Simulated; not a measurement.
Isolated molecules relaxed with PBE0-D4/def2-TZVP; ΔE leaves out vibrations. CCSD(T)/CBS adds triple-zeta CCSD(T) − MP2 to the extrapolated MP2 energy (def2 sets, frozen cores). This one scheme is used for every species. DFT in def2-TZVPP. For Ga outer-core shells are correlated without core-valence functions, which leaves a few kJ/mol of doubt a bond. Scalar relativity is left out up to krypton.

Consider the cleavage of the Ga–Zn bond: `[F][Zn][GaH2]` + `BO` → `B[O][GaH2]` + `[F][ZnH]`.

```
        species  RPA@PBE/def2-TZVPP energy (Eh)
`[F][Zn][GaH2]`                     -3803.01960
           `BO`                      -101.93258
   `B[O][GaH2]`                     -2026.09306
     `[F][ZnH]`                     -1878.86699
```

Q: Work out ΔE.

A: ΔE = (-2026.09306) + (-1878.86699) − (-3803.01960) − (-101.93258) = -0.00787 Eh = -20.7 kJ/mol. CCSD(T)/CBS gives -4.9 kJ/mol.

Largest T1 diagnostic among the species: 0.018.

From BLYP to BHLYP (50 % exact exchange), in def2-TZVPP and without D4, ΔE moves by −4.0 kJ/mol. At CCSD(T), def2-SVP lies −6.7 kJ/mol from the extrapolated value and def2-TZVPP −12.1 kJ/mol. Leaving LDA and LC-ωPBE aside and taking each functional with its dispersion term where it has one, the values, not all of them listed here, spread over 20.1 kJ/mol, from B97M-V to PBE-D4. LDA lies −7.8 kJ/mol from PBE without D4.

Wall-clock times of runs on species here (3 to 7 atoms): PBE-D4/def2-TZVPP single point (4 runs), 0.75 to 3.4 s each; PBE0-D4/def2-TZVP vibrational analysis (4 runs), 9.5 s to 1.9 min each. They ran on 2 threads of various AMD EPYC and Arm Neoverse processors (where recorded). Some hosts were shared with other jobs. The program was a development build.
